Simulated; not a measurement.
Ionisation ladder of fermium, from Fm22+ to Fm43+. Each ion is in the ground configuration listed by NIST, and IE = E(next ion) - E(this ion). Method: scalar-relativistic Kohn-Sham, PBE, spin-polarised, spherical densities, finite nucleus; open shells are filled with parallel spins first (spin-orbit coupling, left out, can overturn this in heavy ions); Fermi nuclear charge, rms radius 5.89 fm (estimated from 0.836 A^(1/3) + 0.57 fm); computed with a radial shooting solver on a logarithmic mesh with Libxc functionals.

species           configuration  IE, Delta-SCF (eV)  <r> HOMO (bohr)  IE, NIST (eV)    kind  error (eV)
Fm22+            [Xe] 4f14 5d10              624.35            0.683            616  theory        +8.3
Fm23+             [Xe] 4f14 5d9              656.53            0.678            647  theory        +9.5
Fm24+             [Xe] 4f14 5d8              688.98            0.672            680  theory        +9.0
Fm25+             [Xe] 4f14 5d7              721.66            0.666            716  theory        +5.7
Fm26+             [Xe] 4f14 5d6              754.51            0.661            749  theory        +5.5
Fm27+             [Xe] 4f14 5d5              796.91            0.655            782  theory       +14.9
Fm28+             [Xe] 4f14 5d4              831.17            0.650            837  theory        -5.8
Fm29+             [Xe] 4f14 5d3              865.68            0.645            871  theory        -5.3
Fm30+             [Xe] 4f14 5d2              900.38            0.640            909  theory        -8.6
Fm31+             [Xe] 4f14 5d1              935.23            0.635            944  theory        -8.8
Fm32+                 [Xe] 4f14              1140.2            0.586           1110  theory       +30.2
Fm33+    [Kr] 4d10 4f14 5s2 5p5              1177.8            0.583           1150  theory       +27.8
Fm34+    [Kr] 4d10 4f14 5s2 5p4              1215.4            0.579           1190  theory       +25.4
Fm35+    [Kr] 4d10 4f14 5s2 5p3              1262.1            0.576           1230  theory       +32.1
Fm36+    [Kr] 4d10 4f14 5s2 5p2              1300.7            0.573           1370  theory       -69.3
Fm37+    [Kr] 4d10 4f14 5s2 5p1              1339.1            0.570           1420  theory       -80.9
Fm38+        [Kr] 4d10 4f14 5s2              1564.5            0.521           1550  theory       +14.5
Fm39+        [Kr] 4d10 4f14 5s1              1610.2            0.518           1600  theory       +10.2
Fm40+            [Kr] 4d10 4f14              1917.6            0.291           1770  theory      +147.6
Fm41+            [Kr] 4d10 4f13              1991.9            0.288           1850  theory      +141.9
Fm42+            [Kr] 4d10 4f12              2067.1            0.286           1940  theory      +127.1
Fm43+            [Kr] 4d10 4f11              2143.3            0.283           2030  theory      +113.3

Reference values: NIST Atomic Spectra Database (exp. = measured, semi-emp. = semi-empirical, theory = theoretical value adopted there). The ionisation energy per charge of the ion left behind rises most, in proportion, at Fm32+ ([Xe] 4f14), from 29.226 to 34.553 eV. Open shells are spherical and high-spin; term and fine-structure splittings are not resolved. Spin-orbit splitting is averaged out at the scalar-relativistic level.

Cost: 23 timed runs behind this took 0.22 to 0.31 s of wall time each (median 0.28 s), on one thread (processor not recorded).
